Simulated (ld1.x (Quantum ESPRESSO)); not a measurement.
Logarithmic derivatives: Zn (Z = 30), TM

- Element: Zn
- Generator: ld1.x (Quantum ESPRESSO) 7.5
- Type: norm-conserving Troullier–Martins (Kleinman–Bylander form)
- Functional: PBEsol
- Relativity: scalar-relativistic
- Frozen core: [Ar]
- Valence charge: 12
- Reference configuration: 3d10 4s2 4p0
- Partial waves: 4s (bound): rc 1.50 bohr; 4p (bound, empty): rc 2.75 bohr; 3d (bound): rc 1.15 bohr
- Local potential: all-electron potential smoothed inside 1.85 bohr (lloc = -2)
- Core correction: Bessel-smoothed model core, default radius (core density twice the valence density)

The phase is arctan(r·u′/u) with u = r·R(r), unwrapped; energies in Ry, scanned from -3 to 5 Ry. A pole is an energy at which the radial function vanishes at the test radius. The pseudo phase is shifted by a multiple of π to meet the all-electron one at the reference energy, and phase errors are pseudo minus all-electron; the curves can meet again beyond the range given. Levels narrower than the energy grid can be missing from the lists of poles.

**Question.** For each channel, where are the poles, and over which energies does the pseudopotential scatter like the atom?

**Answer.**

| channel | radius (bohr) | reference energy (Ry) | poles, all-electron | poles, pseudo | unbroken range about the reference energy with phases within 0.05 rad | phase error 1 Ry above the reference energy (rad) |
| --- | --- | --- | --- | --- | --- | --- |
| s | 2.98 | -0.44 | 0.34 | 0.33, 3.87 | below 1.6 | -0.005 |
| p | 2.98 | -0.08 | 1.23 | 1.19 | below 2.3 | -0.006 |
| d | 2.98 | -0.75 | -0.72, 2.86 | -0.72, 3.12 | below 0.7 | +0.011 |

Phases in the p channel:

```json
{"E (Ry)": "-3.00", "all-electron": "1.366", "pseudo": "1.365"}
{"E (Ry)": "-2.52", "all-electron": "1.344", "pseudo": "1.344"}
{"E (Ry)": "-2.04", "all-electron": "1.314", "pseudo": "1.313"}
{"E (Ry)": "-1.56", "all-electron": "1.268", "pseudo": "1.267"}
{"E (Ry)": "-1.08", "all-electron": "1.185", "pseudo": "1.185"}
{"E (Ry)": "-0.60", "all-electron": "0.993", "pseudo": "0.992"}
{"E (Ry)": "-0.12", "all-electron": "0.200", "pseudo": "0.200"}
{"E (Ry)": "0.36", "all-electron": "-1.135", "pseudo": "-1.138"}
{"E (Ry)": "0.84", "all-electron": "-1.463", "pseudo": "-1.468"}
{"E (Ry)": "1.32", "all-electron": "-1.590", "pseudo": "-1.600"}
{"E (Ry)": "1.80", "all-electron": "-1.677", "pseudo": "-1.696"}
{"E (Ry)": "2.28", "all-electron": "-1.765", "pseudo": "-1.814"}
{"E (Ry)": "2.76", "all-electron": "-1.900", "pseudo": "-2.079"}
{"E (Ry)": "3.24", "all-electron": "-2.236", "pseudo": "-3.335"}
{"E (Ry)": "3.72", "all-electron": "-3.434", "pseudo": "-4.338"}
{"E (Ry)": "4.20", "all-electron": "-4.256", "pseudo": "-4.551"}
{"E (Ry)": "4.68", "all-electron": "-4.478", "pseudo": "-4.642"}
```

Cost: the calculation behind this took 1.1 s of wall time on one thread (processor not recorded).
